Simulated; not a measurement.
The numbers below are computed, except where a source is named.
Ca, configuration [Ar] 4f2 (not the ground configuration).

Code: a radial shooting solver on a logarithmic mesh with Libxc functionals. Model: non-relativistic Kohn-Sham, PBE, spin-polarised, spherical densities, point nucleus; open shells are filled with parallel spins first.

Energy parts (eV):
| part | energy |
|---|---|
| total | -18418.747 |
| kinetic | 18400.840 |
| electron-nucleus | -43439.737 |
| Hartree | 7588.809 |
| exchange-correlation | -968.660 |

Orbitals (lengths in bohr, moments of r in powers of bohr; <r^-3> diverges for s and p1/2):
| orbital | occ. | eigenvalue (eV) | <r> | <r^4> | <r^-3> |
|---|---|---|---|---|---|
| 1s down | 1 | -3937.536 | 0.07737 | 0.0001658 | - |
| 1s up | 1 | -3937.535 | 0.07737 | 0.0001658 | - |
| 2s down | 1 | -420.1534 | 0.3667 | 0.04492 | - |
| 2s up | 1 | -420.1531 | 0.3667 | 0.04492 | - |
| 2p down | 3 | -343.9503 | 0.3286 | 0.03711 | 183.2 |
| 2p up | 3 | -343.9500 | 0.3286 | 0.03711 | 183.2 |
| 3s up | 1 | -55.8539 | 1.158 | 3.860 | - |
| 3s down | 1 | -55.8527 | 1.158 | 3.858 | - |
| 3p up | 3 | -37.1401 | 1.260 | 6.041 | 19.45 |
| 3p down | 3 | -37.1370 | 1.259 | 6.043 | 19.46 |
| 3d down | 0 | -10.1761 | 1.763 | 35.81 | 1.176 |
| 3d up | 0 | -10.1656 | 1.754 | 35.53 | 1.182 |
| 4s up | 0 | -8.9161 | 3.399 | 275.2 | - |
| 4p up | 0 | -5.5409 | 4.282 | 723.0 | 1.852 |
| 4f up | 2 | -0.7008 | 10.34 | 21280 | 0.002049 |

The highest occupied level is 4f up at -0.701 eV. The configuration is held as typed, so some empty levels lie below it. Spin moment in Bohr magnetons: 2.

Timing: the calculation behind this took 0.27 s of wall time on one thread (processor not recorded).
